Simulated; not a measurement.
Isomers of CH9GeNSi, relaxed with PBE0-D4/def2-TZVP; electronic energies, one conformer each and not always the lowest. Functionals use def2-TZVPP; CBS adds triple-zeta CCSD(T) − MP2 to the MP2 limit of def2-TZVPP and def2-QZVPP.

Outer-core shells of Ge are correlated without core-valence functions. Scalar relativity is left out up to krypton. Spin–orbit coupling is left out.

(1) Order them by energy at frozen-core CCSD(T)/CBS, lowest first. (An estimate is asked.)
A. `C[NH][GeH2][SiH3]`
B. `C[SiH2][NH][GeH3]`
C. `[SiH3]N[CH2][GeH3]`
D. `N[CH]([SiH3])[GeH3]`
E. `C[N]([SiH3])[GeH3]`

(2) How do MP2/CBS(def2), HF/CBS(def2), PBE0-D4, B3LYP place them (kJ/mol, against `C[SiH2][NH][GeH3]`)? (Best estimate.)

Results:

(1) B (0.0 kJ/mol), E (86.6 kJ/mol), C (117.6 kJ/mol), A (128.0 kJ/mol), D (166.4 kJ/mol).

(2) Computed: 
| isomer | MP2/CBS(def2) | HF/CBS(def2) | PBE0-D4 | B3LYP |
| --- | --- | --- | --- | --- |
| `N[CH]([SiH3])[GeH3]` | 171.9 | 189.6 | 159.9 | 169.9 |
| `[SiH3]N[CH2][GeH3]` | 121.9 | 122.9 | 112.9 | 112.4 |
| `C[N]([SiH3])[GeH3]` | 88.9 | 86.8 | 86.4 | 87.3 |
| `C[NH][GeH2][SiH3]` | 137.4 | 140.3 | 115.4 | 121.1 |

B3LYP here is the variant with VWN-RPA as its local correlation; programs differ in this.

Wall times of runs on species here (13 atoms): PBE0-D4/def2-TZVPP single point (5 runs), 1.4 to 20 s each; CCSD(T)/def2-TZVPP single point (5 runs), 78 s to 8.2 min each. They ran on 4 threads of various AMD EPYC, Arm Neoverse and Intel Xeon processors. The hosts were shared with other jobs. The program was a development build.
